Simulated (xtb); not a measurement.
Cl$_{4}$V, doublet, at a GFN2-xTB geometry (such geometries of metal compounds can be far from the true shape).

The xtb input:
```
$ xtb mol.xyz --gfn 0 --chrg 0 --uhf 1 --json

# file mol.xyz
5

V      0.00000000     0.00000000     0.00000000
Cl     1.68640898    -0.39049992    -1.07430154
Cl     0.63181644     0.30687967     1.91238648
Cl    -0.90946576     1.55036739    -0.95907361
Cl    -1.40875965    -1.46674714     0.12098867
```

**Question.** What does this run give for the total energy, partial charges in atom order?

**Answer.** 
total energy: -19.121351 Ha
partial charges in atom order: V1 0.89, Cl2 -0.22, Cl3 -0.22, Cl4 -0.22, Cl5 -0.22
